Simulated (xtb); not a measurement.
C8MgO8 (charge 0, multiplicity 3), GFN2-xTB in xtb 6.7.1. The run did not converge; its last values are not results.

```
xtb start.xyz --ohess tight --gfn 2 --chrg 0 --uhf 2 --iterations 400

# start.xyz
17

Mg     0.021000    -0.025500     0.003000
C      1.409400     1.410000     1.411200
O      2.053000     2.070400     2.062900
C      1.448300     1.416800    -1.419200
O      2.070400     2.066000    -2.084400
C      1.411200    -1.409700     1.410900
O      2.082800    -2.074700     2.071700
C      1.430500    -1.409000    -1.420700
O      2.071400    -2.067300    -2.054500
C     -1.416600     1.412100     1.423300
O     -2.081000     2.069800     2.080300
C     -1.408100     1.415400    -1.409000
O     -2.100400     2.082900    -2.083500
C     -1.430600    -1.411700     1.420300
O     -2.076600    -2.083400     2.071800
C     -1.414500    -1.400400    -1.408200
O     -2.070200    -2.061600    -2.075900
```

The last lines of the output:

```
        44        0.0020           -0.2926930              -7.9646
        45        0.0009           -0.2919292              -7.9438
        46                         -0.2750527              -7.4846
        47                         -0.2746998              -7.4750
       ...                                ...                  ...
        73                          0.9166740              24.9440
      -------------------------------------------------------------
                  HL-Gap            0.0104385 Eh            0.2840 eV
             Fermi-level           -0.3330413 Eh           -9.0625 eV

 transition dipole moment (au) for excitation:          41          42
     X       Y       Z
  -0.0237  -0.0048  -0.0290  total (au/Debye):    0.038   0.096
 dE (eV)             :    0.007
 oscillator strength :  0.33910E-06


         :::::::::::::::::::::::::::::::::::::::::::::::::::::
         ::                     SUMMARY                     ::
         :::::::::::::::::::::::::::::::::::::::::::::::::::::
         :: total energy             -49.662456523650 Eh    ::
         :: gradient norm              0.147521563746 Eh/a0 ::
         :: HOMO-LUMO gap              0.284045613506 eV    ::
         ::.................................................::
         :: SCC energy               -50.174030052511 Eh    ::
         :: -> isotropic ES            0.111240744538 Eh    ::
         :: -> anisotropic ES         -0.003354728572 Eh    ::
         :: -> anisotropic XC          0.015424408560 Eh    ::
         :: -> dispersion             -0.018797170295 Eh    ::
         :: repulsion energy           0.511573528860 Eh    ::
         :: add. restraining           0.000000000000 Eh    ::
         :: total charge              -0.000005491438 e     ::
         :::::::::::::::::::::::::::::::::::::::::::::::::::::

last geometry written to: xtblast.xyz

########################################################################
[ERROR] Program stopped due to fatal error
-7- Geometry optimization failed
-6- xtb_geoopt: Trying to recover from failed geometry optimization
-5- xtb_geoopt: Geometry optimization did not converge
-4- optimizer_ancopt: Could not relax/optimize structure
-3- optimizer_relax: SCF not converged, aborting...
-2- xtb_calculator_singlepoint: Electronic structure method terminated
-1- scf: Self consistent charge iterator did not converge
########################################################################
```
